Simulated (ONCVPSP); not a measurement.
**No: one change to an ONCV potential, before and after**

No (Z = 102), optimised norm-conserving Vanderbilt (ONCV), made with ONCVPSP 4.0.1 (revPBE, scalar-relativistic). Core [Xe] 4f14 5d10, reference 5f14 6s2 6p6 7s2. Waves: 6s+7s: rc 2.05 bohr, ncon 4, nbas 7, qcut 7.5 1/bohr, 2 projectors; 6p: rc 2.60 bohr, ncon 3, nbas 7, qcut 6 1/bohr, 2 projectors, debl 2 Ha; d scattering state at 0.17 Ha: rc 2.05 bohr, ncon 4, nbas 8, qcut 5.1 1/bohr, 2 projectors, debl 3.4 Ha; 5f: rc 0.85 bohr, ncon 4, nbas 9, qcut 15 1/bohr, local. Local part: the f channel. Core correction: Teter function, fcfact 5.75, rcfact 1.55.

In the d channel the program set the typed energies aside and used 0.050, 3.450 Ha.

Change: f: rc 0.94.

Cutoffs: the cutoffs (Ha) at which the residual kinetic energy of the hardest occupied pseudo-wave falls to 1 and 0.1 mHa per electron; they do not see the model core or the augmentation charge, which bear on the density cutoff. Errors are all-electron minus pseudo energies relative to the spin-unpolarised reference configuration.

Question: Predict the effect on cutoff, ghosts and configuration errors.

Answer: The potential gets softer (102 Ha and 202 Ha → 96 Ha and 109 Ha); both files keep a bound ghost (p, s); the errors of the 4 common tests hardly move. A larger radius leaves more room for a smooth pseudo-wave, so fewer plane waves are needed.

```csv
quantity,base,changed
"cutoff, loose",102 Ha,96 Ha
"cutoff, tight",202 Ha,109 Ha
loose cutoff by channel,"s 17 Ha, p 7.2 Ha, f 102 Ha","s 17 Ha, p 7.2 Ha, f 96 Ha"
bound ghosts,"s, p","s, p"
GHOST(+) flags under 300 eV,d at 24.1 eV,d at 36.2 eV
"error for 5f14 6s2 6p6 7s1, meV [ΔE 6.77 eV]",-5.2,-5.2
"error for 5f14 6s2 6p6 7s0, meV [ΔE 19.56 eV]",-15,-15
"error for 5f13 6s2 6p6 7s0, meV [ΔE 48.21 eV]",+67,+62
"error for 5f14 6s2 6p6 7s1 7p1, meV [ΔE 3.48 eV]",-2.7,-2.7
s: phases at 2.08 bohr within 0.05 rad from the reference energy up to (Ha; the scan ends near 5),to the end of the scan,to the end of the scan
p: phases at 2.64 bohr within 0.05 rad from the reference energy up to (Ha; the scan ends near 5),4.1,4.2
d: phases at 2.08 bohr within 0.05 rad from the reference energy up to (Ha; the scan ends near 5),0.9,1.3
"rms error of d²Exc/dni dnj with the model core, mHa",2.34,2.34
```

 A true bound ghost makes a file unfit for plane-wave use even where its test errors are small: the radial tests pick states by their node count and pass the ghost by.

Timing: of two timed runs behind this, the shorter took 6 s of wall time and the longer 6.1 s, on one thread (processor not recorded).
